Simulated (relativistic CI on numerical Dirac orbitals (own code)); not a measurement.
# What each ingredient does to the levels of Fm III

Base calculation: Dirac-Coulomb-Breit CI, orbitals from a KLI potential per configuration, model QED (radiative potential, 1s self-energy scaled to tabulated hydrogen-like ionisation energies), valence Slater integrals scaled by 0.85, P86 correlation energy added to each configuration.

Configuration list (outside the closed core [Xe] 4f14 5d10 6s2): 5f12 6p6, 5f11 6p6 7s, 5f11 6p6 6d, 5f11 6p6 7p, 5f11 6p6 8s, 5f11 6p6 7d, 5f12 6p5 6d, 5f11 6p6 8p, 5f10 6p6 7s 7p, 5f11 6p6 9s, 5f11 6p6 8d, 5f11 6p6 5g, 5f11 6p6 9d, 5f11 6p6 6g, 5f13 6p5, 5f12 6p5 7s. Double excitations out of closed p, d and f shells are left out; levels of such configurations are missing from the list, as are those of other unlisted configurations, and high levels can miss mixing partners.

Variants: (1) no correlation estimate; (2) valence Slater integrals scaled by 0.75; (3) non-relativistic limit. Shifts of the energy above 5f12 6p6 3H_6, in cm⁻¹, for the lowest level and the first level of each name with at least 55 % of one term (blank where a level changes its place among those of its configuration and J or its character, or is not in the variant):

| Level | Base | Δ(1) | Δ(2) | Δ(3) |
| --- | --- | --- | --- | --- |
| 5f12 6p6 3H_6 | 0.0 | 0.0 | 0.0 | 0.0 |
| 5f12 6p6 3F_4 | 3044.1 | -3.6 | -385.9 |  |
| 5f12 6p6 3H_5 | 13090.8 | -1.0 | -15.7 | -13090.8 |
| 5f11 6p6 7s 5I°_8 | 16102.9 | -6524.7 | +1597.2 |  |
| 5f12 6p6 3F_3 | 17366.5 | -8.1 | -484.6 | -12648.6 |
| 5f11 6p6 7s 3I°_7 | 17666.1 | -6527.6 | +1394.3 |  |
| 5f11 6p6 6d 5G°_6 | 21829.4 | -4398.4 | +2089.3 |  |
| 5f11 6p6 6d 5H°_7 | 23332.0 | -4295.5 | +2048.5 | +64628.1 |
| 5f11 6p6 6d 5L°_10 | 27209.8 | -4284.9 | +1763.2 | +62422.8 |
| 5f12 6p6 3P_0 | 28816.1 | -48.5 | -2951.1 | -5849.0 |
| 5f11 6p6 6d 5K°_9 | 28991.0 | -4283.4 | +1600.7 | +61747.9 |
| 5f12 6p6 3H_4 | 29007.7 | -2.4 | -287.0 |  |
| 5f11 6p6 7s 5I°_7 | 29265.2 | -6524.4 | +1617.3 |  |
| 5f12 6p6 1I_6 | 31162.8 | -27.0 | -2196.3 | -9722.3 |
| 5f12 6p6 3P_1 | 33888.0 | -50.6 | -2403.5 | -10920.9 |
| 5f11 6p6 6d 5L°_8 | 37531.5 | -4290.3 | +1676.3 |  |

For a near-neutral ion this model can misplace configurations by up to about 10,000 cm⁻¹ (more where the count of f electrons changes) and terms by 10 to 25 % of their spread. Rates follow the energies as ν³ (E1, M1) or ν⁵ (E2), so they and the lifetimes can be off by large factors. The fine structure of a lone outer electron comes out too small, for d and f at times inverted, and misplaced configurations move strength between like terms.

Ionisation energy from the two ground configurations alone: base 22.47 eV; no correlation estimate 21.03 eV; valence Slater integrals scaled by 0.75 22.65 eV. The NIST ASD value (semi-empirical) is 23.2 eV. The gap of more than 2 % comes from missing correlation, or from a tabulated value that is itself an estimate.

LS names give the leading component of a level, which can be under half, so a name can repeat, a term be missing and a line seem to break the LS rules.

Timing: 4 timed runs behind this needed 3.8 to 5.5 s of wall time each, on one thread of Intel Xeon 6975P-C (Granite Rapids). The hosts were shared with other jobs.
